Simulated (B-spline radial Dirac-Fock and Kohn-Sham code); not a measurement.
Level of theory: multi-electron Dirac-Fock with separately optimised hole states, Breit and Lamb-shift corrections added in first order; a B-spline atomic structure program. Free atoms and ions in their tabulated ground configurations, energies from the vacuum level.

**Question.** Order these levels by binding energy, lowest first.
A. Pd⁴⁺ 1s
B. Cf⁴⁺ 2p3/2
C. Md³⁺ 2p3/2
D. Es²⁺ 2s
E. Hg 2s
F. Cf⁺ 2s

**Answer.** E (14856.9 eV), B (19961.4 eV), C (21393.4 eV), A (24421.4 eV), F (26030.9 eV), D (26812.0 eV).

Values without a named source are computed, but for edge energies of neutral atoms, which are taken from tables.
